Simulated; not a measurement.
Total energies of B(TeMe2)H3 (C2H9BTe) from the program at r2SCAN-D4/def2-TZVP, gas phase (1 Eh = 27.2114 eV = 2625.5 kJ/mol). The reference geometry is relaxed at B3LYP-D4/def2-SVP.

```xyz
13

B     1.366    0.825    1.215
Te   -0.303   -0.740    0.821
C     0.414   -1.450   -1.093
C    -1.765    0.600   -0.042
H     0.775   -0.579   -1.655
H    -0.393   -1.969   -1.626
H     1.246   -2.138   -0.894
H    -1.229    1.301   -0.694
H    -2.518    0.026   -0.597
H    -2.236    1.146    0.787
H     2.324    0.115    1.463
H     0.918    1.442    2.164
H     1.400    1.422    0.153
```

```json
{"state": "charge 0 singlet", "geometry": "reference", "energy (Eh)": "-374.55119"}
{"state": "charge 1 doublet", "geometry": "reference", "energy (Eh)": "-374.22090"}
{"state": "free B atom (doublet)", "geometry": "–", "energy (Eh)": "-24.63675"}
{"state": "free Te atom (triplet)", "geometry": "–", "energy (Eh)": "-268.08831"}
{"state": "free C atom (triplet)", "geometry": "–", "energy (Eh)": "-37.83292"}
{"state": "free H atom (doublet)", "geometry": "–", "energy (Eh)": "-0.49993"}
```

In the def2 sets Te takes a core potential; there is no spin–orbit coupling.

(1) Work out the vertical ionisation energy to the doublet.

(2) What is the binding energy per atom against free atoms?

(1) E(charge 1 doublet) − E(charge 0 singlet) = -374.22090 − (-374.55119) = 0.33029 Eh = 8.99 eV. For comparison, −ε of the highest occupied level is 6.34 eV at this level, 2.65 eV less.

(2) Atoms: 1 × (-24.63675) + 1 × (-268.08831) + 2 × (-37.83292) + 9 × (-0.49993) = -372.89027 Eh. Binding: -372.89027 − (-374.55119) = 1.66092 Eh = 45.20 eV, or 3.48 eV for each of 13 atoms (no zero-point energy, no counterpoise term).

Of two timed runs behind this (r2SCAN-D4/def2-TZVP single point; inputs of 13 atoms), the shorter needed 3.3 s of wall time and the longer 6.5 s, on 4 threads of Arm Neoverse V2. Launch command: `dft run in.yaml --threads 4 --pin off --events-out ev --progress --plain --max-ram 3916MiB`. The hosts were shared, so the times are rough. The program was a development build.
